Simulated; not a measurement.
`[OH][Ge]([OH])[F]` radical. Total charge 0; spin multiplicity 2.

```xyz
6

O    -1.014   -0.623   -1.019
Ge   -0.170    0.509    0.040
O     0.117   -0.441    1.499
F     1.381    0.888   -0.679
H    -1.079   -0.301   -1.924
H     0.764   -0.032    2.082
```

(1) What are the harmonic wavenumbers in cm⁻¹ at PBE0-D4/def2-TZVP (finite differences of forces, unscaled)? (Best estimate.)

(2) Is this a minimum?

(3) Give the ideal-gas thermochemistry at 298.15 K and 1 bar (rigid rotor, harmonic oscillator; point group Cs, symmetry number 1).

Answers

(1) The calculation gave: 33, 192, 234, 262, 270, 664, 705, 720, 877, 923, 3878, 3879.

(2) Yes, all 12 modes are real.

(3) Zero-point energy 75.6 kJ/mol; H(298) − E = 94.3 kJ/mol; entropy 340.5 J/(mol·K), of which translation 169.1, rotation 106.3, vibration 59.3, electronic 5.8; G(298) − E = -7.3 kJ/mol. Modes under 100 cm⁻¹ are hindered rotations or soft bends, so the harmonic entropy is rough.

Wall times of runs on this molecule (6 atoms): PBE0-D4/def2-TZVP relaxation, 43 s; PBE0-D4/def2-TZVP vibrational analysis, 2.2 min. They ran on 2 threads of AMD EPYC 7R13. The hosts were shared, so the times are rough. The program was a development build.
